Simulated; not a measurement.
Values are calculated unless marked as measured or tabulated.
Correlation energies from several functionals, in hartree. Species: Ar [Ar]; Hs2+ [Rn] 5f14 6d5 7s1. Level of theory: non-relativistic Kohn-Sham, LDA (Slater exchange, Perdew-Wang correlation), spin-polarised, spherical densities, point nucleus (a radial shooting solver on a logarithmic mesh with Libxc functionals). Every spin shell is full or empty, so the densities are truly spherical. Functionals are evaluated on that one density, not self-consistently.

functional        Ar     Hs2+
PW92         -1.4232  -11.559
PZ           -1.4212  -11.570
PBE         -0.70328  -6.9911
OP (B88)    -0.72556  -5.8081
TPSS        -0.70769  -6.9805
revTPSS     -0.72498  -7.0258
r2SCAN      -0.69880  -7.0485
Tao-Mo      -0.64897  -6.8672

Time and hardware: of two timed runs behind this, the shorter took 0.29 s of wall time and the longer 0.69 s, on one thread (processor not recorded).
